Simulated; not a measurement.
Calculated with an electronic-structure code (gas phase, PBE0-D4/def2-TZVP geometries, no zero-point term in ΔE). CCSD(T)/CBS is the MP2 limit (def2-TZVPP, def2-QZVPP) plus CCSD(T) − MP2 in def2-TZVPP, frozen cores. DFT in def2-TZVPP. B3LYP here is the variant with VWN-RPA as its local correlation; programs differ in this. HSE06 is defined as in plane-wave codes. One conformer a species, not always the lowest.

`FCNC[SiH3]` + `OB[SiH3]` → `FCOB[SiH3]` + `NC[SiH3]`  (substitution at a C–N bond)

```tsv
level	ΔE (kcal/mol)
PBE-D4	9.7
HSE06-D4	9.4
CAM-B3LYP-D4	9.2
B3LYP	9.4
```

Q: What does CCSD(T)/CBS give? (An estimate is asked.)

A: Computed: +9.2 kcal/mol. The listed levels differ from it by 0.5, 0.2, 0.0, 0.2 kcal/mol.

Q: What do rigid-rotor, harmonic-oscillator terms from PBE0-D4/def2-TZVP frequencies (298.15 K, 1 bar) make of the CCSD(T)/CBS value? (Best estimate.)

A: the program gave: ΔZPE = -0.1 kcal/mol, ΔH = +9.2 kcal/mol, ΔS = 4 J/(mol·K), ΔG = +8.9 kcal/mol. Modes under 50 cm⁻¹ make the entropy rough.

Largest T1 diagnostic among the species: 0.014.

Leaving LDA and LC-ωPBE aside and taking each functional with its dispersion term where it has one, the values, not all of them listed here, spread over 1.2 kcal/mol, from BHLYP-D4 to PBE-D4. In def2-TZVPP, CCSD(T) changes the Hartree–Fock value by +1.2 kcal/mol (the triples alone add +0.1 kcal/mol) and MP2 changes it by +2.2 kcal/mol.

CCSD(T)/CBS has its own doubt, a few kJ/mol and more with outer-core shells, so smaller differences from it don't rank the levels.

Wall times of runs on species here (8 to 13 atoms): PBE0-D4/def2-TZVPP single point (4 runs), 1.9 to 2.8 s each; BHLYP-D4/def2-TZVPP single point (4 runs), 2 to 8.1 s each; MP2/def2-QZVPP single point (4 runs), 11 to 24 s each; PBE0-D4/def2-TZVP vibrational analysis (4 runs), 57 s to 6.8 min each. They ran on 2 to 4 threads of various AMD EPYC and Arm Neoverse processors (where recorded). Some hosts were shared with other jobs. The program was a development build.
